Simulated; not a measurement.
Species: the oxygen ion O4+. Configuration: [He] 2s1.75 3d0.25 (fractional occupations, a model configuration).

Method: scalar-relativistic Kohn-Sham, BP86, spin-unpolarised, spherical densities, point nucleus; computed with a radial shooting solver on a logarithmic mesh with Libxc functionals.

Energy parts (hartree):
| part | energy |
|---|---|
| total | -67.74792 |
| kinetic | 67.78236 |
| electron-nucleus | -145.89831 |
| Hartree | 16.31520 |
| exchange-correlation | -5.94717 |

Orbitals (lengths in bohr, moments of r in powers of bohr; <r^-3> diverges for s and p1/2):
orbital,occ.,eigenvalue (hartree),<r>,<1/r>,<r^-3>
1s,2,-22.99958,0.1983,7.666,-
2s,1.75,-3.86501,0.9245,1.580,-
3d,0.25,-1.13763,2.107,0.5624,0.3405

The highest occupied level is 3d at -30.957 eV. The density falls to 0.001 e/bohr^3 at r = 2.62 bohr.

Cost: the calculation behind this needed 0.04 s on one thread of Arm Neoverse V2. The host was shared with other jobs, which can slow a run.
